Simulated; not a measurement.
`B[SiH2]OC` + `Cl[SiH2][SnH3]` → `B[SiH](Cl)[SnH3]` + `CO[SiH3]` at 298.15 K and 1 bar (formal exchange of groups at a B–Si bond).

Calculated with an electronic-structure code (gas phase, PBE0-D4/def2-TZVP geometries, no zero-point term in ΔE). CBS: MP2 limit from def2 TZ/QZ plus the TZ coupled-cluster correction, frozen cores. def2 core potentials past Kr. For Sn outer-core shells are correlated without core-valence functions, which leaves a few kJ/mol of doubt a bond. One conformer a species, not always the lowest.

```json
{"species": "`B[SiH2]OC`", "CCSD(T)/CBS energy (Eh)": "-431.29232", "H − E (kJ/mol)": "228.1", "S (J/(mol·K))": "339.3"}
{"species": "`Cl[SiH2][SnH3]`", "CCSD(T)/CBS energy (Eh)": "-965.91563", "H − E (kJ/mol)": "121.6", "S (J/(mol·K))": "350.6"}
{"species": "`B[SiH](Cl)[SnH3]`", "CCSD(T)/CBS energy (Eh)": "-991.28328", "H − E (kJ/mol)": "159.2", "S (J/(mol·K))": "389.3"}
{"species": "`CO[SiH3]`", "CCSD(T)/CBS energy (Eh)": "-405.93001", "H − E (kJ/mol)": "192.4", "S (J/(mol·K))": "298.5"}
```

H − E and S are ideal-gas, rigid-rotor, harmonic terms from PBE0-D4/def2-TZVP, for one conformer and one mirror image of each species. 1 Eh = 2625.50 kJ/mol, R = 8.31446 J/(mol·K).

**Question.** By hand: ΔE, ΔH, ΔS and ΔG.

**Answer.** ΔE = (-991.28328) + (-405.93001) − (-431.29232) − (-965.91563) = -0.00534 Eh = -14.0 kJ/mol. Δ(H − E) = 159.2 + 192.4 − 228.1 − 121.6 = 1.9, so ΔH = -12.1 kJ/mol. ΔS = 389.3 + 298.5 − 339.3 − 350.6 = -2.1 J/(mol·K). ΔG = -12.1 − 298.15 × (-2.1)/1000 = -11.5 kJ/mol.

**Question.** By hand: the equilibrium constant, and the temperature at which ΔG would vanish if ΔH and ΔS stayed fixed.

**Answer.** log₁₀ K = −ΔG/(RT ln 10) = 2.0. ΔG = 0 at ΔH/ΔS = 5762 K, far beyond where these terms or the molecules hold.

The number of gas molecules stays the same, so ΔS is small and ΔH decides. A doubt of 5 kJ/mol in ΔE shifts log₁₀ K by 0.9 here. Other conformers and mirror images would add mixing entropy, several J/(mol·K) or more a flexible species. Modes under 60 cm⁻¹, often nearly free rotors, make the harmonic entropy too high. These are equilibria of isolated gas molecules and say nothing of rates. Largest T1 diagnostic: 0.013 (customary marks: 0.02 for closed shells, 0.045 for open ones).

Wall-clock times of runs on species here (8 to 11 atoms): PBE0-D4/def2-TZVP relaxation (4 runs), 15 s to 3 min each; PBE0-D4/def2-TZVP vibrational analysis (4 runs), 80 s to 2.3 min each. They ran on 2 to 4 threads of Arm Neoverse V1 or Arm Neoverse V2 (where recorded). Some hosts were shared with other jobs. The program was a development build.
